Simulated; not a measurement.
The einsteinium ion Es68+, configuration [Ar] 3d10 4s2 4p1 (the NIST ground configuration).

Method: scalar-relativistic Kohn-Sham, PBE, spin-polarised, spherical densities, finite nucleus; open shells are filled with parallel spins first (spin-orbit coupling, left out, can overturn this in heavy ions); Fermi nuclear charge, rms radius 5.85 fm (estimated from 0.836 A^(1/3) + 0.57 fm); computed with a radial shooting solver on a logarithmic mesh with Libxc functionals.

Energy parts (eV):
part                       energy
total                  -804729.32
kinetic                1000319.75
electron-nucleus      -1914452.85
Hartree                 119243.93
exchange-correlation     -9840.17

Orbitals (lengths in bohr, moments of r in powers of bohr; r(max) is where P^2 peaks; r(90%) holds 90 % of the orbital's charge):
orbital  occ.  eigenvalue (eV)  r(90%)      <r^2>  <1/r>    r(max)
1s up       1        -143495.6  0.0228  0.0002113  140.8  0.007065
1s down     1        -143493.8  0.0228  0.0002113  140.8  0.007065
2s up       1        -31182.30  0.0800   0.003113  33.32   0.04293
2s down     1        -31181.34  0.0800   0.003113  33.32   0.04293
2p up       3        -26041.79  0.0796   0.002899  26.62   0.03750
2p down     3        -26040.37  0.0796   0.002899  26.62   0.03751
3s up       1        -11120.23   0.191    0.01936  12.41    0.1211
3s down     1        -11118.57   0.191    0.01935  12.41    0.1211
3p up       3        -9695.932   0.201    0.02110  10.57    0.1253
3p down     3        -9694.026   0.201    0.02109  10.57    0.1253
3d up       5        -8648.856   0.188    0.01741  9.711    0.1023
3d down     5        -8647.143   0.188    0.01740  9.712    0.1023
4s up       1        -5503.864   0.362    0.07394  6.088    0.2544
4s down     1        -5495.112   0.362    0.07392  6.091    0.2543
4p up       1        -4967.842   0.384    0.08242  5.397    0.2691
4p down     0        -4958.996   0.384    0.08245  5.397    0.2690
4d up       0        -4550.535   0.385    0.08068  5.019    0.2626
4d down     0        -4542.173   0.386    0.08068  5.021    0.2625
5s up       0        -3278.185   0.591     0.2038  3.611    0.4442
5s down     0        -3273.279   0.592     0.2039  3.611    0.4442

The highest occupied level is 4p up at -4967.8 eV. The density falls to 0.001 e/bohr^3 at r = 0.67 bohr. Spin moment in Bohr magnetons: 1. The electron density at the nucleus is 1.258e+07 e/bohr^3 (large components only). Summed over all electrons, <r^2> = 0.5936 bohr^2, which gives a Langevin (diamagnetic) susceptibility term of -0.47 x 10^-6 cm^3/mol.

Cost: the calculation behind this took 0.19 s (wall time) on one thread (processor not recorded).
